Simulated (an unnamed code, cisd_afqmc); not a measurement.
System: SeF, charge 0, doublet. SeF (SMILES F[Se], doublet).
B3LYP-D3(BJ)/def2-TZVP minimum from the unnamed code:
```xyz
2

Se     0.0000     0.0000    -0.3673
F      0.0000     0.0000     1.3875
```
Charge 0, spin multiplicity 2.

Atomisation energy term by term, kcal/mol (programs: unnamed code, cisd_afqmc). Open shells are spin-unrestricted; no spin-orbit coupling. Correlated methods leave the cores frozen (noble-gas shells, and filled d and f shells in the p block). No relativity. AFQMC/CISD: phaseless, guided by CISD from CCSD amplitudes; bars are statistical, one sigma. Outlying blocks are dropped, and bars are widened where a walk drifts. Over all cases where full CI ran beside it in this data, AFQMC minus full CI had a median of +0.1 mEh and passed +0.4 mEh in a tenth of the cases. CBS(X,Y): correlation extrapolated as X^-3, Hartree-Fock from the larger set (Q,5: extrapolated as (X+1)exp(-9√X)). A bracket is a step between two methods taken in the basis named.

```csv
term,basis,kcal/mol
Hartree-Fock,"CBS(cc-pVQZ,cc-pV5Z)",31.00
CCSD correlation,"CBS(cc-pVQZ,cc-pV5Z)",44.72
(T),"CBS(cc-pVQZ,cc-pV5Z)",4.90
CCSDT(Q) - CCSD(T),cc-pVTZ,0.31
CCSDTQ - CCSDT(Q),cc-pVDZ,-0.07
minus zero-point energy,"B3LYP-D3(BJ)/def2-TZVP, harmonic",-0.97
sum: D0,,79.9
```

The step beyond CCSD(T) by other levels: CCSDTQ in cc-pVDZ 0.52; AFQMC/CISD in cc-pVDZ 0.92 ± 0.24; CCSDT(Q) in cc-pVDZ 0.60; AFQMC/CISD in cc-pVTZ 0.09 ± 0.26 kcal/mol.
